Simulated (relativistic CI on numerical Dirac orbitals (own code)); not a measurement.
# Ra68+: computed level list

Method of calculation: Dirac-Coulomb-Breit CI, KLI orbitals optimised for each configuration, model QED (radiative potential, 1s self-energy scaled to tabulated hydrogen-like ionisation energies), unscaled Slater integrals (own radial code, finite nucleus).

CI space (outside the closed core [Ne]): 3s2.3p6.3d2, 3s2.3p5.3d3, 3s.3p6.3d3, 3s2.3p6.3d.4s, 3s2.3p6.3d.4p, 3s2.3p6.3d.4d, 3s2.3p5.3d2.4s, 3s2.3p6.3d.4f, 3s2.3p5.3d2.4p, 3s2.3p5.3d2.4d, 3s2.3p6.4s2, 3p6.3d4, 3p5.3d5, 3p5.3d4.4s. Double excitations out of closed p, d and f shells are left out; levels of such configurations are missing from the list, as are those of other unlisted configurations, and high levels can miss mixing partners. These lack a partner that the ground configuration has and come out too high: 3s2.3p5.3d2.4p, 3s2.3p5.3d2.4d.

The lowest level is 3s2.3p6.3d2 3F_2, with 71 % of that term; Hund's rules for 3s2.3p6.3d2 give 3F with J = 2, in agreement.

```tsv
No.	Configuration	Term	J	E (eV)	%	Next component (%)	Landé g	jj configuration (%)
1	3s2.3p6.3d2	3F	2	0.000	71	25 1D	0.765	3d3/2^2 (100)
2	3s2.3p6.3d2	3P	0	31.276	66	34 1S		3d3/2^2 (100)
3	3s2.3p6.3d2	3F	3	165.923	100		1.065	3d3/2 3d5/2 (100)
4	3s2.3p6.3d2	3P	2	179.198	50	27 1D	1.155	3d3/2 3d5/2 (100)
5	3s2.3p6.3d2	1G	4	183.402	75	25 3F	1.045	3d3/2 3d5/2 (100)
6	3s2.3p6.3d2	3P	1	186.132	100		1.484	3d3/2 3d5/2 (100)
7	3s2.3p6.3d2	3F	4	341.879	75	25 1G	1.170	3d5/2^2 (100)
8	3s2.3p5.3d3	3D°	2	344.594	28	17 5F°	1.068	3p3/2^3 3d3/2^3 (99)
9	3s2.3p5.3d3	5D°	1	352.808	24	23 3P°	1.020	3p3/2^3 3d3/2^3 (97)
10	3s2.3p6.3d2	1D	2	353.394	47	46 3P	1.192	3d5/2^2 (100)
11	3s2.3p5.3d3	3P°	0	356.577	49	43 5D°		3p3/2^3 3d3/2^3 (99)
12	3s2.3p5.3d3	3F°	3	357.333	25	19 3G°	1.046	3p3/2^3 3d3/2^3 (99)
13	3s2.3p6.3d2	1S	0	384.523	66	34 3P		3d5/2^2 (100)
14	3s2.3p5.3d3	5F°	3	498.357	38	22 3D°	1.250	3p3/2^3 3d3/2^2 3d5/2 (99)
15	3s2.3p5.3d3	5G°	4	505.471	34	22 3F°	1.175	3p3/2^3 3d3/2^2 3d5/2 (99)
16	3s2.3p5.3d3	5S°	2	507.668	24	23 3P°	1.424	3p3/2^3 3d3/2^2 3d5/2 (99)
17	3s2.3p5.3d3	5D°	2	512.292	41	28 3F°	1.164	3p3/2^3 3d3/2^2 3d5/2 (98)
18	3s2.3p5.3d3	5D°	1	513.876	40	34 3D°	0.977	3p3/2^3 3d3/2^2 3d5/2 (99)
19	3s2.3p5.3d3	3H°	6	514.957	42	26 3I°	1.093	3p3/2^3 3d3/2^2 3d5/2 (100)
20	3s2.3p5.3d3	3G°	5	515.406	33	33 3H°	1.126	3p3/2^3 3d3/2^2 3d5/2 (99)
21	3s2.3p5.3d3	3G°	3	517.107	42	20 3F°	1.036	3p3/2^3 3d3/2^2 3d5/2 (99)
22	3s2.3p5.3d3	5D°	0	517.189	40	39 3P°		3p3/2^3 3d3/2^2 3d5/2 (98)
23	3s2.3p5.3d3	3F°	4	517.891	28	23 3H°	1.051	3p3/2^3 3d3/2^2 3d5/2 (99)
24	3s2.3p5.3d3	3G°	4	525.677	36	22 3F°	1.078	3p3/2^3 3d3/2^2 3d5/2 (99)
25	3s2.3p5.3d3	3D°	2	528.308	33	23 5D°	1.198	3p3/2^3 3d3/2^2 3d5/2 (99)
26	3s2.3p5.3d3	3S°	1	529.538	32	25 3P°	1.626	3p3/2^3 3d3/2^2 3d5/2 (99)
27	3s2.3p5.3d3	3G°	3	530.150	26	24 3F°	1.120	3p3/2^3 3d3/2^2 3d5/2 (98)
28	3s2.3p5.3d3	1H°	5	535.414	32	31 3G°	1.057	3p3/2^3 3d3/2^2 3d5/2 (99)
29	3s2.3p5.3d3	3F°	4	552.554	44	21 5D°	1.204	3p3/2^3 3d3/2^2 3d5/2 (98)
30	3s2.3p5.3d3	3P°	2	557.732	28	22 3D°	1.172	3p3/2^3 3d3/2^2 3d5/2 (98)
31	3s2.3p5.3d3	3D°	1	568.026	44	16 5F°	0.738	3p3/2^3 3d3/2^2 3d5/2 (98)
32	3s2.3p5.3d3	3G°	3	568.324	40	25 1F°	0.986	3p3/2^3 3d3/2^2 3d5/2 (98)
33	3s2.3p5.3d3	3F°	2	571.384	48	22 1D°	0.854	3p3/2^3 3d3/2^2 3d5/2 (99)
34	3s2.3p5.3d3	3D°	3	572.699	31	27 3G°	1.094	3p3/2^3 3d3/2^2 3d5/2 (99)
35	3s2.3p5.3d3	3D°	1	605.318	38	31 1P°	0.966	3p3/2^3 3d3/2^2 3d5/2 (98)
36	3s2.3p5.3d3	5F°	4	666.899	33	23 3G°	1.236	3p3/2^3 3d3/2 3d5/2^2 (99)
37	3s2.3p5.3d3	5G°	5	672.218	48	20 5F°	1.206	3p3/2^3 3d3/2 3d5/2^2 (99)
38	3s2.3p5.3d3	3D°	2	675.933	31	29 3F°	1.170	3p3/2^3 3d3/2 3d5/2^2 (100)
39	3s2.3p5.3d3	5G°	6	676.700	49	23 3I°	1.169	3p3/2^3 3d3/2 3d5/2^2 (99)
40	3s2.3p5.3d3	3I°	7	684.986	100		1.125	3p3/2^3 3d3/2 3d5/2^2 (100)
41	3s2.3p5.3d3	3G°	3	686.780	24	21 1F°	1.145	3p3/2^3 3d3/2 3d5/2^2 (99)
42	3s2.3p5.3d3	3G°	5	686.783	36	30 3H°	1.148	3p3/2^3 3d3/2 3d5/2^2 (99)
43	3s2.3p5.3d3	3F°	4	688.003	29	26 3G°	1.197	3p3/2^3 3d3/2 3d5/2^2 (99)
44	3s2.3p5.3d3	3P°	1	688.164	61	19 5D°	1.477	3p3/2^3 3d3/2 3d5/2^2 (99)
45	3s2.3p5.3d3	3D°	2	688.754	32	15 5P°	1.366	3p3/2^3 3d3/2 3d5/2^2 (99)
```

Energies count from the lowest computed level; ° marks odd parity. Filled j subshells are mostly left out of the jj labels.

The mean weight of the leading LS term, summed over parents, in these 45 levels is 45 %, and that of the leading jj configuration (from the same eigenvectors) 99 %, so jj coupling describes them better and the LS labels are nominal.

At this charge energies of transitions that change n are usually good to better than 1 %, and those within a shell (Δn = 0) to a few per cent.

LS names give the leading component of a level, which can be under half, so a name can repeat, a term be missing and a line seem to break the LS rules.

Cost: the run behind this took 1.2 s (wall time) on one thread of Intel Xeon Platinum 8375C (Ice Lake). The host was shared with other jobs, which can slow a run.
